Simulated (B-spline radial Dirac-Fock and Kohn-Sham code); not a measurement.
# Rn⁶⁺: non-radiative channels of the M4 vacancy

System: Rn⁶⁺, configuration [Xe] 4f14 5d10 6s2.

The computed values come from a B-spline atomic structure program: independent-particle rates on relativistic LDA orbitals of the hole state (multipoles up to L = 3, Coulomb Auger matrix elements, transition energies from Dirac-Fock). Kinetic energies are configuration averages from the vacuum level; the two-hole energies are estimated from single-hole states.

```
transition  kinetic energy (eV)  width (meV)  share (%)
   M4-N1N4               1231.7         95.0        3.4
   M4-N2N4               1379.4         85.2        3.0
   M4-N3N4               1533.4          168        6.0
   M4-N1N6               1565.7         48.7        1.7
   M4-N2N6               1710.8         33.5        1.2
   M4-N2N7               1716.1         17.1        0.6
   M4-N4N4               1765.7          155        5.5
   M4-N4N5               1794.6          306       10.9
   M4-N3O4               2067.4         18.8        0.7
   M4-N4N6               2103.3          184        6.5
   M4-N4N7               2107.1          219        7.8
   M4-N4O1               2127.0         20.0        0.7
   M4-N5N6               2130.0          212        7.6
   M4-N4O2               2182.4         18.3        0.7
   M4-N4O3               2216.4         34.7        1.2
   M4-N4O4               2300.2         42.5        1.5
   M4-N4O5               2304.7         48.5        1.7
   M4-N5O4               2329.1         34.5        1.2
   M4-N6N6               2436.1          206        7.4
   M4-N6N7               2442.0          595       21.2
   M4-N7N7               2449.8         12.4        0.4
   M4-N6O4               2635.1         22.5        0.8
   M4-N6O5               2639.9         32.1        1.1
   M4-N7O4               2641.7         22.5        0.8
```

The listed channels hold 94 % of the non-radiative rate. Summed by principal shells, of 2.81 eV in all: MNN 86.4 %, MNO 12.6 %, MOO 0.6 %, MNP 0.3 %.
